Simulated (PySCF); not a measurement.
Ranking problems on computed properties.

Species are written as SMILES; each is one conformer at its optimised geometry, gas phase, non-relativistic unless stated; the electronic structure was computed with PySCF and density fitting.

The conformers computed, where there is a choice (atom-mapped SMILES and torsion angles):
- `[CH2:1]/[CH:2]=[CH:3]/[CH2:4][O:5][CH3:6]`: C2–C3–C4–O5 138°, C3–C4–O5–C6 -67°
- `[CH3:1][N:2][c:3]1[cH:4][c:5](=[O:6])[cH:7][cH:8][o:9]1`: C1–N2–C3–C4 180°
- `[CH2:1]=[C:2][O:3][CH:4]([CH3:5])[CH3:6]`: C1–C2–O3–C4 24°, C2–O3–C4–C5 -97°
- `[CH3:1][CH+:2][C:3]([F:4])[Cl:5]`: C1–C2–C3–F4 0°
- `[CH2:1]=[C:2]1[CH2:3][C@@H:4]([S:5][SiH2:6])[Si@H:7]1[F:8]`: C3–C4–S5–Si6 61°
- `[CH2:1]=[CH:2][CH2:3][C:4]([CH3:5])[OH:6]`: C1–C2–C3–C4 -99°, C2–C3–C4–C5 -90°, H–O6–C4–C3 7°
- `[CH3:1][C:2]([CH3:3])[C:4]([CH3:5])=[O:6]`: C1–C2–C4–C5 180°
- `[CH2:1]=[C:2]1[CH2:3][C@H:4]([S:5][SiH3:6])[Si:7]1[F:8]`: C3–C4–S5–Si6 -76°
- `[CH2:1]=[C:2]([CH3:3])[O:4][CH:5][CH3:6]`: C1–C2–O4–C5 2°, C2–O4–C5–C6 178°
- `[CH2:1]/[CH:2]=[C:3](\[CH3:4])[O:5][CH3:6]`: C2–C3–O5–C6 0°

Question: Rank by isotropic g value, highest first (unrestricted B3LYP/pcH-1, mean-field spin–orbit at GFN2-xTB geometries).
A. `C(=O)(C)[C](C)C` [radical]
B. `C=CC[C](C)O` [radical]
C. `F[Si@@H]1[C@H](S[SiH2])CC1=C` [radical]
D. `C[CH+][C](F)Cl` [radical]
E. `C[N]C1=CC(=O)C=CO1` [radical]
F. `C=[C]OC(C)C` [radical]
G. `[CH2]/C=C/COC` [radical]
H. `C=C1C[C@H](S[SiH3])[Si]1F` [radical]

Answer: D (2.00873), C (2.00500), E (2.00468), A (2.00449), B (2.00313), H (2.00292), G (2.00261), F (2.00226).

Question: By how much do the two ends of that ranking differ?

Answer: By 0.00647, between `C[CH+][C](F)Cl` [charge +1 and doublet state] and `C=[C]OC(C)C` [doublet state].

Question: Rank by smallest rotational constant, highest first (GFN2-xTB).
A. `[CH2]/C=C/COC` [radical]
B. `[CH2]/C=C(\C)OC` [radical]
C. `C=[C]OC(C)C` [radical]
D. `C=C(C)O[CH]C` [radical]
E. `C=C1C[C@@H](S[SiH2])[Si@H]1F` [radical]
F. `C=CC[C](C)O` [radical]

Answer: F (2.030 GHz), C (1.971 GHz), B (1.863 GHz), D (1.677 GHz), A (1.549 GHz), E (0.837 GHz).

Question: By how much do the two ends of that ranking differ?

Answer: By 1.193 GHz, between `C=CC[C](C)O` [doublet state] and `C=C1C[C@@H](S[SiH2])[Si@H]1F` [doublet state].

Time and hardware: 10 timed runs behind this (inputs of 9 to 16 atoms) needed 23 s to 3.8 min of wall time each (median 41 s), on one thread of various AMD EPYC and Arm Neoverse processors. The hosts were shared, so the times are rough.
